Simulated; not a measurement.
Values are calculated unless marked as measured or tabulated.
Species: In I. Configuration: [Kr] 4d10 5s2 5p1. Code: a radial shooting solver on a logarithmic mesh with Libxc functionals. Model: Dirac Kohn-Sham, BLYP, spin-unpolarised, spherical densities, finite nucleus; open shells fill j = l - 1/2 first; Fermi nuclear charge, rms radius 4.6156 fm.

Normalised radial functions P(r) = r R(r) (large component), r in bohr:

```
   r/bohr * 4s1/2, o 5p3/2 (the largest magnitude, 1.27, reaches the edge; | marks zero, & curves that meet)
 0.001873                             o *
 0.002538                             o *
 0.003413                             o  *
 0.004625                             o   *
 0.006268                             o    *
 0.008428                             o    *
  0.01142                             o     *
  0.01536                             o     *
  0.02081                             |o   *
  0.02798                             |o *
  0.03792                             *o
  0.05139                        *    | o
   0.0691                    *        | o
  0.09365                   *         |o
   0.1259                        *    o
   0.1706                            o|    *
   0.2313                          o  |             *
   0.3109                           o |            *
   0.4214                            *o
   0.5665          *                  |  o
   0.7678  *                          |   o
    1.041        *                    | o
    1.399                   *      o  |
    1.896                     o    *  |
    2.549                  o          *
    3.455                  o          *
    4.645                    o        *
    6.295                        o    *
    8.532                           o *
    11.47                            o*
```

4s1/2: eigenvalue -119.16 eV, 3 radial nodes at r = 0.0372, 0.149, 0.414 bohr, <r> = 0.848 bohr, 90 % of the charge inside 1.23 bohr. 5p3/2 (empty): eigenvalue -2.290 eV, 3 radial nodes at r = 0.133, 0.411, 1.15 bohr, <r> = 3.85 bohr, 90 % of the charge inside 6.07 bohr.

The calculation behind this took 0.14 s (wall time) on one thread (processor not recorded).
